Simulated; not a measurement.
Isolated molecules relaxed with PBE0-D4/def2-TZVP; ΔE leaves out vibrations. CCSD(T)/CBS is the MP2 limit (def2-TZVPP, def2-QZVPP) plus CCSD(T) − MP2 in def2-TZVPP, frozen cores. DFT in def2-TZVPP. B3LYP here is the variant with VWN-RPA as its local correlation; programs differ in this. For Ge outer-core shells are correlated without core-valence functions, which leaves a few kJ/mol of doubt a bond. Scalar relativity is left out up to krypton. Each species was taken in one conformer, which may not be the lowest.

Consider the redistribution: `N[SiH]([SiH3])BF` + `C[O][GeH2][SH]` → `CO[SiH](N)[SiH3]` + `F[BH][GeH2][SH]`.

```csv
level,ΔE (kJ/mol)
r2SCAN-D4,-78.4
ωB97M-V,-83.4
r2SCAN,-78.1
PBE0,-76.2
B3LYP,-79.5
MP2/def2-TZVPP,-81.2
SCS-MP2/def2-TZVPP,-79.4
MP2/def2-QZVPP,-83.2
```

(1) What does CCSD(T)/CBS give? (An estimate is asked.)

Largest T1 diagnostic among the species: 0.014.

## Answers

(1) Computed: -82.6 kJ/mol. The listed levels differ from it by 4.2, -0.8, 4.5, 6.4, 3.1, 1.4, 3.2, -0.6 kJ/mol.

From PBE to PBE0 (25 % exact exchange), in def2-TZVPP and without D4, ΔE moves by −3.9 kJ/mol.

CCSD(T)/CBS has its own doubt, a few kJ/mol and more with outer-core shells, so smaller differences from it don't rank the levels.

Wall times of runs on species here (8 to 14 atoms): PBE0-D4/def2-TZVPP single point (4 runs), 2.2 to 4.9 s each on 2 to 4 threads, plus one NVIDIA H100 GPU for one of the runs; PBE0-D4/def2-TZVP vibrational analysis, 81 s on 4 threads. They ran on AMD EPYC 7R13 or Arm Neoverse V2 (where recorded). Some hosts and some GPUs were shared, and the program was a development build.
